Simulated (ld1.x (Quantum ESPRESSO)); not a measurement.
# What one change does to a pseudopotential (americium (Am), TM)

```json
{
 "Element": "Am (Z = 95)",
 "Generator": "ld1.x (Quantum ESPRESSO) 7.5",
 "Type": "norm-conserving Troullier–Martins (Kleinman–Bylander form)",
 "Functional": "PBE",
 "Relativity": "scalar-relativistic",
 "Frozen core": "[Rn]",
 "Valence charge": "9",
 "Reference configuration": "5f7 6d0 7s2 7p0",
 "Partial waves": "7p (bound, empty): rc 4.20 bohr; 6d (bound, empty): rc 3.25 bohr; 5f (bound): rc 1.30 bohr; 7s (bound): rc 3.10 bohr",
 "Local potential": "the s channel",
 "Core correction": "a·sin(br)/r model core inside 0.80 bohr"
}
```

All-electron outer shells of the reference configuration (PBE, scalar-relativistic, ld1.x):

```json
{"shell": "6s", "level (eV)": "-50.82", "outermost node (bohr)": "0.73", "outermost maximum (bohr)": "1.26"}
{"shell": "6p", "level (eV)": "-22.86", "outermost node (bohr)": "0.83", "outermost maximum (bohr)": "1.52"}
{"shell": "7s", "level (eV)": "-3.88", "outermost node (bohr)": "1.66", "outermost maximum (bohr)": "3.43"}
{"shell": "5f", "level (eV)": "-2.53", "outermost node (bohr)": "0.41", "outermost maximum (bohr)": "0.96"}
{"shell": "6d", "level (eV)": "-1.18", "outermost node (bohr)": "1.01", "outermost maximum (bohr)": "2.45"}
{"shell": "7p", "level (eV)": "-0.94", "outermost node (bohr)": "2.15", "outermost maximum (bohr)": "5.12"}
```

Change: reference 5f6 6d0 7s0 7p0.

Cutoffs: the cutoffs (Ry, on a coarse ladder) from which the occupation-weighted sum of valence levels, in a spherical-Bessel basis at the reference potential, stays within 10 and 1 mRy of its value at 400 Ry; they do not see the model core or the augmentation charge, which bear on the density cutoff. Errors are all-electron minus pseudo energies relative to the spin-unpolarised reference configuration.

**Question.** What does the change do?

**Answer.** The potential gets neither clearly harder nor softer (140 Ry and 160 Ry → 140 Ry and 160 Ry); the number of tests that count goes from 7 to 3; the range in which the s phases agree narrows (upper end 0.8 → -0.6); the range in which the p phases agree narrows (upper end 1.0 → -0.1); neither file shows a bound ghost at the reference potential, the only one tested.

| quantity | base | changed |
| --- | --- | --- |
| cutoff, loose | 140 Ry | 140 Ry |
| cutoff, tight | 160 Ry | 160 Ry |
| bound ghosts | none | none |
| tests counted (converged, no solver errors) | 7 of 7 | 3 of 7 |
| s: phases at 4.55 bohr within 0.05 rad from the reference energy up to (Ry; the scan ends near 5) | 0.8 | -0.6 |
| p: phases at 4.55 bohr within 0.05 rad from the reference energy up to (Ry; the scan ends near 5) | 1.0 | -0.1 |
| d: phases at 4.55 bohr within 0.05 rad from the reference energy up to (Ry; the scan ends near 5) | 0.7 | -0.8 |
| f: phases at 4.55 bohr within 0.05 rad from the reference energy up to (Ry; the scan ends near 5) | 0.4 | -1.0 |

Base: These tests converged, but a pseudo level misses the all-electron one widely, so the file describes the atom poorly there or has found another state: 5f6 6d0 7s0 7p0: 5f by 2.4 eV (a node warning on the way); 5f5 6d0 7s0 7p0: 5f by 5.2 eV. Changed file: Tests not counted: 5f7 6d0 7s2 7p0 (pseudo-atom not self-consistent, printed error -531 eV); 5f7 6d0 7s0 7p0 (solver errors, printed error -1.1 eV); 5f7 6d0 7s0 7p2 (solver errors, printed error -871 meV); 5f7 6d0.5 7s1.5 7p0 (pseudo-atom not self-consistent, printed error -543 eV).

The phases are scanned on a grid, which can step over a narrow ghost, so a range of agreement may be shorter than given.

Time and hardware: of two timed runs behind this, the shorter took 3.1 s of wall time and the longer 8.2 s, on one thread (processor not recorded).
